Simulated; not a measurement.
Reactions of CH5PSSi, SMILES `P[SiH]1CS1`.

Gas-phase electronic energies from the program, PBE0-D4/def2-TZVP geometries. CCSD(T)/CBS is the MP2 limit (def2-TZVPP, def2-QZVPP) plus CCSD(T) − MP2 in def2-TZVPP, frozen cores. This one scheme is used for every species. DFT in def2-TZVPP. Elements past krypton have def2 core potentials. For I, Se outer-core shells are correlated without core-valence functions, which leaves a few kJ/mol of doubt a bond. Scalar relativity is left out up to krypton. One conformer a species, not always the lowest.

```json
{"reaction": "`P[SiH]1CS1` + `NS` → `N[SiH]1CS1` + `PS`", "PBE0-D4 (kcal/mol)": "-32.0", "MP2/CBS(def2) (kcal/mol)": "-36.0", "CCSD(T)/CBS(def2) (kcal/mol)": "-34.4"}
{"reaction": "`P[SiH]1CS1` + NH₃ → `N[SiH]1CS1` + PH₃", "PBE0-D4 (kcal/mol)": "-6.0", "MP2/CBS(def2) (kcal/mol)": "-7.8", "CCSD(T)/CBS(def2) (kcal/mol)": "-7.9"}
{"reaction": "`P[SiH]1CS1` + `C[SiH2]O` → `C[SiH2]OP` + `C1[SiH2]S1`", "PBE0-D4 (kcal/mol)": "11.5", "MP2/CBS(def2) (kcal/mol)": "10.0", "CCSD(T)/CBS(def2) (kcal/mol)": "9.1"}
{"reaction": "`P[SiH]1CS1` + `IB1C[SiH2]1` → `I[SiH]1CS1` + `PB1C[SiH2]1`", "PBE0-D4 (kcal/mol)": "-5.5", "MP2/CBS(def2) (kcal/mol)": "-5.1", "CCSD(T)/CBS(def2) (kcal/mol)": "-5.0"}
{"reaction": "`P[SiH]1CS1` + H₂ → `C1[SiH2]S1` + PH₃", "PBE0-D4 (kcal/mol)": "3.0", "MP2/CBS(def2) (kcal/mol)": "3.7", "CCSD(T)/CBS(def2) (kcal/mol)": "1.8"}
{"reaction": "`P[SiH]1CS1` + CH₃SH → `CSP` + `C1[SiH2]S1`", "PBE0-D4 (kcal/mol)": "4.9", "MP2/CBS(def2) (kcal/mol)": "3.7", "CCSD(T)/CBS(def2) (kcal/mol)": "4.2"}
{"reaction": "`P[SiH]1CS1` + H₂Se → `[SeH][SiH]1CS1` + PH₃", "PBE0-D4 (kcal/mol)": "-9.1", "MP2/CBS(def2) (kcal/mol)": "-11.2", "CCSD(T)/CBS(def2) (kcal/mol)": "-10.3"}
{"reaction": "`P[SiH]1CS1` + `CCN[SiH3]` → `CCN([SiH3])P` + `C1[SiH2]S1`", "PBE0-D4 (kcal/mol)": "11.1", "MP2/CBS(def2) (kcal/mol)": "8.6", "CCSD(T)/CBS(def2) (kcal/mol)": "8.9"}
{"reaction": "`P[SiH]1CS1` + `C#C[SiH2][AlH][Cl]` → `C#C[SiH]1CS1` + `P[SiH2][AlH][Cl]`", "PBE0-D4 (kcal/mol)": "-0.5", "MP2/CBS(def2) (kcal/mol)": "-0.4", "CCSD(T)/CBS(def2) (kcal/mol)": "-0.4"}
```

Largest T1 diagnostic: 0.017, for `PB1C[SiH2]1`.

Wall times of runs on species here (2 to 15 atoms): PBE0-D4/def2-TZVPP single point (22 runs), 0.05 to 16 s each on 2 to 4 threads, plus one NVIDIA H100 GPU for one of the runs; MP2/def2-QZVPP single point (14 runs), 10 to 87 s each on 2 to 4 threads, plus one NVIDIA H100 GPU for one of the runs; PBE0-D4/def2-TZVP relaxation (22 runs), 0.15 s to 2.3 min each on 2 to 4 threads, plus one NVIDIA H100 GPU for one of the runs; PBE0-D4/def2-TZVP vibrational analysis (19 runs), 0.15 s to 11 min each on 2 to 4 threads. They ran on various AMD EPYC, Arm Neoverse and Intel Xeon processors (where recorded). Some hosts and some GPUs were shared, and the program was a development build.
